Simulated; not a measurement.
Consider the redistribution: `F[SiH2][TeH]` + `FC[SiH2][SiH3]` → `[SiH3][SiH2]C[TeH]` + `F[SiH2]F`.

Computed with an electronic-structure code on PBE0-D4/def2-TZVP structures; ΔE is electronic, products minus reactants. CCSD(T)/CBS is the MP2 limit (def2-TZVPP, def2-QZVPP) plus CCSD(T) − MP2 in def2-TZVPP, frozen cores. This one scheme is used for every species. DFT in def2-TZVPP. B3LYP here is the variant with VWN-RPA as its local correlation; programs differ in this. def2 core potentials past Kr. For Te outer-core shells are correlated without core-valence functions, which leaves a few kJ/mol of doubt a bond. Each species was taken in one conformer, which may not be the lowest.

`F[SiH2][TeH]`:

Cartesian coordinates in Å:
```
F -1.135 1.464 0.030
Si -0.146 0.312 0.532
Te 1.383 -0.467 -1.251
H 0.709 0.877 1.601
H -0.990 -0.802 1.016
H 0.180 -1.385 -1.928
```

`FC[SiH2][SiH3]`:

Cartesian coordinates in Å:
```
F -1.006 1.721 1.064
C -1.024 1.362 -0.280
Si 0.486 0.283 -0.694
Si 0.605 -1.546 0.759
H -1.036 2.281 -0.877
H -1.956 0.822 -0.477
H 0.322 -0.175 -2.103
H 1.724 1.104 -0.606
H 1.703 -2.458 0.339
H 0.860 -1.095 2.152
H -0.679 -2.299 0.723
```

`[SiH3][SiH2]C[TeH]`:

Cartesian coordinates in Å:
```
Si -0.026 -1.818 0.579
Si -0.505 -0.038 -0.867
C 0.696 1.373 -0.569
Te 0.648 1.975 1.493
H 1.447 -1.907 0.780
H -0.491 -3.096 -0.032
H -0.688 -1.663 1.899
H -1.892 0.455 -0.639
H -0.415 -0.490 -2.288
H 0.514 2.242 -1.201
H 1.721 1.032 -0.731
H -1.009 1.936 1.574
```

`F[SiH2]F`:

Z-matrix (Å, degrees):
```
Si
F 1 1.586
F 1 1.586 2 108.0
H 1 1.474 2 108.5 3 117.4
H 1 1.474 2 108.5 3 -117.4
```

```tsv
level	ΔE (kJ/mol)
r2SCAN-D4	-163.1
PBE0-D4	-157.6
B3LYP-D4	-164.3
CCSD(T)/def2-TZVPP	-180.5
```

Task: What does CCSD(T)/CBS give? (Estimate.)

Result: The calculation gave: -182.9 kJ/mol. The listed levels differ from it by 19.8, 25.3, 18.6, 2.4 kJ/mol.

Largest T1 diagnostic among the species: 0.012.

In def2-TZVPP, CCSD(T) changes the Hartree–Fock value by −16.6 kJ/mol (the triples alone add −1.9 kJ/mol) and MP2 changes it by −29.9 kJ/mol. From PBE to PBE0 (25 % exact exchange), in def2-TZVPP and without D4, ΔE moves by −7.7 kJ/mol.

CCSD(T)/CBS has its own doubt, a few kJ/mol and more with outer-core shells, so smaller differences from it don't rank the levels.

Wall times of runs on species here (5 to 12 atoms): PBE0-D4/def2-TZVPP single point (4 runs), 0.6 to 3.9 s each on 2 to 4 threads; B3LYP-D4/def2-TZVPP single point (4 runs), 0.75 to 6 s each on 2 to 4 threads; CCSD(T)/def2-QZVPP single point, 11 s on 4 threads; MP2/def2-QZVPP single point (3 runs), 9 to 26 s each on 2 to 4 threads; PBE0-D4/def2-TZVP vibrational analysis (2 runs), 4.1 to 55 s each on 2 to 4 threads; CCSD(T)/def2-TZVPP single point (4 runs), 1.7 s to 3.8 min each on 2 to 4 threads. They ran on AMD EPYC 7B13 or Arm Neoverse V2. The hosts were shared with other jobs. The program was a development build.
